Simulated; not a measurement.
Gas-phase electronic energies from the program, PBE0-D4/def2-TZVP geometries. CBS: MP2 limit from def2 TZ/QZ plus the TZ coupled-cluster correction, frozen cores. This one scheme is used for every species. Functionals use def2-TZVPP. B3LYP here is the variant with VWN-RPA as its local correlation; programs differ in this. For Ti outer-core shells are correlated without core-valence functions, which leaves a few kJ/mol of doubt a bond. Scalar relativity is left out up to krypton. One conformer a species, not always the lowest.

Consider the formal exchange of groups at a Ti–O bond: `C[O][Ti]([OH])([F])[F]` + CH₃OH → `[OH][Ti]([OH])([F])[F]` + dimethyl ether.

| level | ΔE (kJ/mol) | difference from CCSD(T)/CBS |
| --- | --- | --- |
| PBE-D4 | 0.4 | -1.6 |
| r2SCAN-D4 | -1.3 | -3.3 |
| PBE0-D4 | 0.1 | -1.9 |
| B3LYP-D4 | 2.0 | 0.0 |
| ωB97X-V | -2.6 | -4.6 |
| ωB97M-V | -3.4 | -5.4 |
| B2PLYP | 2.6 | 0.6 |
| PBE | 0.2 | -1.8 |
| r2SCAN | -1.6 | -3.6 |
| PBE0 | -0.3 | -2.3 |
| B3LYP | 1.8 | -0.2 |
| HF/def2-TZVPP | 0.5 | -1.5 |
| MP2/def2-TZVPP | 1.7 | -0.3 |
| SCS-MP2/def2-TZVPP | 1.7 | -0.3 |
| CCSD/def2-TZVPP | 0.3 | -1.7 |
| CCSD(T)/def2-TZVPP | 1.9 | -0.1 |
| HF/def2-QZVPP | 0.6 | -1.4 |
| MP2/def2-QZVPP | 1.9 | -0.1 |
| SCS-MP2/def2-QZVPP | 1.7 | -0.3 |
| HF/CBS(def2) | 0.6 | -1.4 |
| MP2/CBS(def2) | 1.9 | -0.1 |
| CCSD/CBS(def2) | 0.5 | -1.5 |
| CCSD(T)/CBS | 2.0 | 0 |

Largest T1 diagnostic among the species: 0.023, so the coupled-cluster value is less sure than usual.

CCSD(T)/CBS has its own doubt, a few kJ/mol and more with outer-core shells, so smaller differences from it don't rank the levels.

Wall times of runs on species here (6 to 10 atoms): PBE0-D4/def2-TZVPP single point (4 runs), 1.1 to 3.6 s each on 2 to 4 threads, plus one NVIDIA H100 GPU for one of the runs; CCSD(T)/def2-QZVPP single point, 87 s on 2 threads. They ran on AMD EPYC 7R13 or Arm Neoverse V1 (where recorded). Some hosts and some GPUs were shared, so the times are rough. The program was a development build.
